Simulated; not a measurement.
`[CH3][Al]([NH2])[OH]` and `[NH2][Al]([OH])[SiH3]` differ in one element.

PBE0-D4/def2-TZVP geometries, multiplicity 1. Each molecule was computed in one conformer, which needn't be the lowest.

| property | `[CH3][Al]([NH2])[OH]` |
| --- | --- |
| HOMO energy (ωB97M-V/def2-TZVPP) / eV | -9.69 |
| HOMO–LUMO gap (PBE0/def2-TZVPP) / eV | 7.41 |
| size of the dipole moment (PBE/def2-TZVPP) / D | 1.77 |
| LUMO energy (PBE0/def2-TZVPP) / eV | 0.13 |
| HOMO energy (B3LYP/def2-TZVPP) / eV | -7.02 |
| ideal-gas entropy at 298 K and 1 bar (rigid rotor, harmonic PBE0-D4/def2-TZVP) / J/(mol·K) | 346 |

(1) What does the change do to each property? (Estimate.)

Answers

(1) Computed: 
| property | `[NH2][Al]([OH])[SiH3]` | shift |
| --- | --- | --- |
| HOMO energy (ωB97M-V/def2-TZVPP) / eV | -9.74 | -0.05 |
| HOMO–LUMO gap (PBE0/def2-TZVPP) / eV | 6.84 | -0.57 |
| size of the dipole moment (PBE/def2-TZVPP) / D | 0.38 | -1.39 |
| LUMO energy (PBE0/def2-TZVPP) / eV | -0.61 | -0.74 |
| HOMO energy (B3LYP/def2-TZVPP) / eV | -7.20 | -0.18 |
| ideal-gas entropy at 298 K and 1 bar (rigid rotor, harmonic PBE0-D4/def2-TZVP) / J/(mol·K) | 366 | 20 |

With PBE0 the HOMO falls by 0.18 eV and the LUMO falls by 0.74 eV, so the gap narrows by about 0.56 eV. PBE moves the HOMO by -0.22 eV and ωB97M-V by -0.05 eV. Dipoles are sizes alone; their direction can turn. Modes under 60 cm⁻¹, often nearly free rotors, make the harmonic entropy too high.

B3LYP here is the variant with VWN-RPA as its local correlation; programs differ in this.

Positive LUMOs are unbound, so they and the gaps depend on the basis.

Wall-clock times of runs on species here (10 atoms): PBE0-D4/def2-TZVPP single point (2 runs), 2.8 to 4.1 s each; B97M-V/def2-TZVPP single point (2 runs), 7 to 13 s each; wB97M-V/def2-TZVPP single point (2 runs), 11 to 17 s each; PBE0-D4/def2-TZVP relaxation (2 runs), 21 to 90 s each; PBE0-D4/def2-TZVP vibrational analysis (2 runs), 2.2 to 2.8 min each. They ran on 2 threads of Arm Neoverse V1 (where recorded). Some hosts were shared, so the times are rough. The program was a development build.
